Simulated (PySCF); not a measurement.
# Ionisation energy of Pa⁸³⁺ by level of theory

Pa⁸³⁺ [He] 2s2 2p4 [2p1/2^2 2p3/2^2, M_J = 2] → Pa⁸⁴⁺ [He] 2s2 2p3 [2p1/2^2 2p3/2^1, M_J = 3/2], as a difference of total energies. All numbers are calculated (PySCF 2.14, the two-component X2C-1e Hamiltonian, in an even-tempered Gaussian basis (16 s from 80 bohr⁻², ratio 2.4; 14 p from 100 bohr⁻², ratio 2.4; 5 d from 340 bohr⁻², ratio 2.6; 4 f from 520 bohr⁻², ratio 2.6)). Correlated levels: nothing frozen; the 26 highest virtual spinors dropped. "Screened" scales the spin-orbit matrix elements by Boettger's factors to mimic the two-electron term; Breit and QED terms are absent.

| method | ionisation energy (eV) |
| --- | --- |
| GHF (spin-free) | 26518.7 |
| GMP2 (spin-free) | 26520.7 |
| GHF (screened spin-orbit) | 25568.1 |
| GMP2 (screened spin-orbit) | 25568.8 |

For this ion Breit and QED terms and the two-electron picture change, all absent here, outweigh the correlation shift from GHF to GMP2.

The spin-free rows relax to the high-spin LS determinant and lack the spin-orbit shift.

The labels give the starting determinants; with spin-orbit coupling the two ends relaxed to ⟨J²⟩ = 6.00, ⟨L²⟩ = 3.35, ⟨S²⟩ = 1.39 and ⟨J²⟩ = 3.75, ⟨L²⟩ = 2.66, ⟨S²⟩ = 1.45.

For comparison: 25540 ± 190 eV (theoretical estimate listed by NIST; NIST Atomic Spectra Database, ionization energies).
